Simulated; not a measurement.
A set of 12 reactions (ligand exchange), with CCSD(T)/CBS values in kJ/mol:

```json
{"reaction": "`C[N]([GeH3])BF` + `[NH2][GeH2][OH]` → `[NH2][GeH2][O]BF` + `C[NH][GeH3]`", "ΔE": "-18.5"}
{"reaction": "`C[SiH2]O` + `CN[SiH3]` → `C[SiH2]N(C)[SiH3]` + H₂O", "ΔE": "28.2"}
{"reaction": "`CC[O][InH][Cl]` + `CCNC` → `CC[N](C)[InH][Cl]` + `CCO`", "ΔE": "16.5"}
{"reaction": "`[OH][GeH2][C]#C[SiH](O)F` + `NBS` → `O[SiH](F)NBS` + `C#[C][GeH2][OH]`", "ΔE": "-22.9"}
{"reaction": "`O[SiH](O)F` + CH₃SH → `CS[SiH](O)O` + H–F", "ΔE": "94.2"}
{"reaction": "`[BH2][GaH][SiH3]` + `C=CCN` → `BNCC=C` + `[SiH3][GaH2]`", "ΔE": "-168.3"}
{"reaction": "`C[SiH2][O][GeH3]` + `[SiH3][SeH]` → `[SiH3][Se][GeH3]` + `C[SiH2]O`", "ΔE": "-26.4"}
{"reaction": "`C[Si](F)(F)[SiH3]` + `O[Si]1(Cl)CO1` → `[SiH3]O[Si]1(Cl)CO1` + `C[SiH](F)F`", "ΔE": "-115.1"}
{"reaction": "`[NH2][Sn][O][SiH3]` + `[SiH3]N[SiH3]` → `[NH2][Sn][N]([SiH3])[SiH3]` + `O[SiH3]`", "ΔE": "28.8"}
{"reaction": "`CB(F)[NH][AlH2]` + `C=C[SiH2]S` → `C=C[SiH2][S][AlH2]` + `CB(N)F`", "ΔE": "-32.8"}
{"reaction": "`C[SiH](Cl)I` + `OC=S` → `C[SiH](Cl)OC=S` + HI", "ΔE": "-5.8"}
{"reaction": "`[BH2][GaH][SiH3]` + `[NH2][GaH2]` → `B[NH][GaH2]` + `[SiH3][GaH2]`", "ΔE": "-137.3"}
```

Program: an electronic-structure code. Geometries: PBE0-D4/def2-TZVP. ΔE: electronic, gas phase. CCSD(T)/CBS adds triple-zeta CCSD(T) − MP2 to the extrapolated MP2 energy (def2 sets, frozen cores). This one scheme is used for every species. DFT in def2-TZVPP. B3LYP here is the variant with VWN-RPA as its local correlation; programs differ in this. Elements past krypton have def2 core potentials. For Ga, Ge, I, In, Se, Sn outer-core shells are correlated without core-valence functions, which leaves a few kJ/mol of doubt a bond. Scalar relativity is left out up to krypton. One conformer a species, not always the lowest. Close contacts that the SMILES don't draw, and that count in the energies: Al···F 2.01 Å in `CB(F)[NH][AlH2]`.

Give the mean, mean absolute and largest difference (level minus CCSD(T)/CBS, kJ/mol) for: r2SCAN-D4, B3LYP-D4, ωB97X-V, B2PLYP, PBE, r2SCAN, PBE0, B3LYP, HF/def2-TZVPP, SCS-MP2/def2-TZVPP, HF/def2-QZVPP, MP2/def2-QZVPP, SCS-MP2/def2-QZVPP, HF/CBS(def2). (An estimate is asked.)

The calculation gave: 
```csv
level,mean,mean absolute,largest
r2SCAN-D4,2.3,3.9,9.9
B3LYP-D4,-0.1,5.0,-8.1
ωB97X-V,1.7,4.9,8.6
B2PLYP,1.6,6.9,12.8
PBE,5.1,8.4,31.1
r2SCAN,3.1,4.6,10.5
PBE0,3.1,6.6,20.3
B3LYP,4.4,8.7,20.0
HF/def2-TZVPP,2.5,16.9,32.5
SCS-MP2/def2-TZVPP,-1.2,5.7,-12.4
HF/def2-QZVPP,2.7,17.7,34.7
MP2/def2-QZVPP,-2.7,3.8,-9.1
SCS-MP2/def2-QZVPP,-0.8,4.7,-13.4
HF/CBS(def2),2.7,17.8,35.0
```

The largest T1 diagnostic in the set is 0.018, for `OC=S` (customary mark 0.02).

CCSD(T)/CBS is a level of theory with its own doubt, and the functionals carry their triple-zeta basis error, so these figures describe this set and don't rank the functionals.

Wall-clock times of runs on species here (2 to 16 atoms): PBE0-D4/def2-TZVPP single point (45 runs), 0.15 to 12 s each on 2 to 4 threads, plus one NVIDIA H100 GPU for 3 of the runs; wB97X-V/def2-TZVPP single point (45 runs), 0.4 to 15 s each on 2 to 4 threads, plus one NVIDIA H100 GPU for 3 of the runs; MP2/def2-QZVPP single point (36 runs), 4 to 35 s each on 2 to 4 threads, plus one NVIDIA H100 GPU for 3 of the runs; PBE0-D4/def2-TZVP vibrational analysis (39 runs), 0.8 s to 3.6 min each on 2 to 4 threads, plus one NVIDIA H100 GPU for one of the runs. They ran on various AMD EPYC, Arm Neoverse and Intel Xeon processors (where recorded). Some hosts and some GPUs were shared, and the program was a development build.
